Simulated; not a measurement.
Start from `[CH3][Ga]([SiH3])[Cl]` and change one atom or group to get `[SiH3][GaH][Cl]`.

PBE0-D4/def2-TZVP geometries, multiplicity 1.

Scalar relativity is left out up to krypton.

| property | `[CH3][Ga]([SiH3])[Cl]` |
| --- | --- |
| LUMO energy (ωB97M-V/def2-TZVPP) / eV | 0.01 |
| size of the dipole moment (ωB97M-V/def2-TZVPP) / D | 2.41 |
| size of the dipole moment (B3LYP/def2-TZVPP) / D | 2.40 |
| HOMO energy (ωB97M-V/def2-TZVPP) / eV | -9.60 |
| HOMO energy (B3LYP/def2-TZVPP) / eV | -7.35 |
| HOMO energy (PBE/def2-TZVPP) / eV | -6.43 |

What does the change do to each property? (Estimate.)

The calculation gave: 
```csv
property,`[SiH3][GaH][Cl]`,shift
LUMO energy (ωB97M-V/def2-TZVPP) / eV,-0.39,-0.40
size of the dipole moment (ωB97M-V/def2-TZVPP) / D,2.14,-0.27
size of the dipole moment (B3LYP/def2-TZVPP) / D,2.10,-0.30
HOMO energy (ωB97M-V/def2-TZVPP) / eV,-9.88,-0.28
HOMO energy (B3LYP/def2-TZVPP) / eV,-7.63,-0.28
HOMO energy (PBE/def2-TZVPP) / eV,-6.69,-0.26
```

With PBE0 the HOMO falls by 0.27 eV and the LUMO falls by 0.41 eV, so the gap narrows by about 0.14 eV. PBE moves the HOMO by -0.26 eV and ωB97M-V by -0.28 eV. Dipoles are sizes alone; their direction can turn.

B3LYP here is the variant with VWN-RPA as its local correlation; programs differ in this.

Positive LUMOs are unbound, so they and the gaps depend on the basis.

Wall-clock times of runs on species here (7 to 10 atoms): PBE0-D4/def2-TZVPP single point (2 runs), 2.5 to 2.9 s each; B97M-V/def2-TZVPP single point (2 runs), 6 to 6.5 s each; PBE0-D4/def2-TZVP relaxation (2 runs), 15 to 54 s each; PBE0-D4/def2-TZVP vibrational analysis (2 runs), 71 s to 1.7 min each. They ran on 2 to 4 threads of AMD EPYC 7R13 or Intel Xeon Platinum 8581C. The hosts were shared, so the times are rough. The program was a development build.
